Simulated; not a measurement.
`C=N[SiH](N)Cl` and `N[SiH]([SiH3])Cl` differ in one atom or group.

PBE0-D4/def2-TZVP geometries, multiplicity 1. Each molecule was computed in one conformer, which needn't be the lowest.

| property | `C=N[SiH](N)Cl` |
| --- | --- |
| HOMO energy (PBE0/def2-TZVPP) / eV | -7.30 |
| HOMO–LUMO gap (ωB97M-V/def2-TZVPP) / eV | 10.77 |
| zero-point energy (PBE0-D4/def2-TZVP) / kJ/mol | 177.6 |
| size of the dipole moment (ωB97M-V/def2-TZVPP) / D | 1.69 |
| HOMO energy (ωB97M-V/def2-TZVPP) / eV | -9.62 |
| HOMO–LUMO gap (B3LYP/def2-TZVPP) / eV | 5.76 |

(1) Give the same properties after the change, and the shifts. (An estimate is asked.)

## Answers

(1) Computed: 
```tsv
property	`N[SiH]([SiH3])Cl`	shift
HOMO energy (PBE0/def2-TZVPP) / eV	-7.90	-0.60
HOMO–LUMO gap (ωB97M-V/def2-TZVPP) / eV	11.47	0.70
zero-point energy (PBE0-D4/def2-TZVP) / kJ/mol	162.2	-15.4
size of the dipole moment (ωB97M-V/def2-TZVPP) / D	1.94	0.25
HOMO energy (ωB97M-V/def2-TZVPP) / eV	-10.01	-0.39
HOMO–LUMO gap (B3LYP/def2-TZVPP) / eV	7.25	1.49
```

With PBE0 the HOMO falls by 0.60 eV and the LUMO rises by 0.85 eV, so the gap widens by about 1.45 eV. PBE moves the HOMO by -0.67 eV and ωB97M-V by -0.39 eV. Dipoles are sizes alone; their direction can turn.

B3LYP here is the variant with VWN-RPA as its local correlation; programs differ in this.

Positive LUMOs are unbound, so they and the gaps depend on the basis.

Wall-clock times of runs on species here (10 atoms): PBE0-D4/def2-TZVPP single point (2 runs), 2.9 to 5.5 s each; B97M-V/def2-TZVPP single point (2 runs), 8 to 18 s each; PBE0-D4/def2-TZVP relaxation (2 runs), 60 to 68 s each; PBE0-D4/def2-TZVP vibrational analysis (2 runs), 2.2 to 3.4 min each. They ran on 2 to 4 threads of Arm Neoverse V2 (where recorded). Some hosts were shared, so the times are rough. The program was a development build.
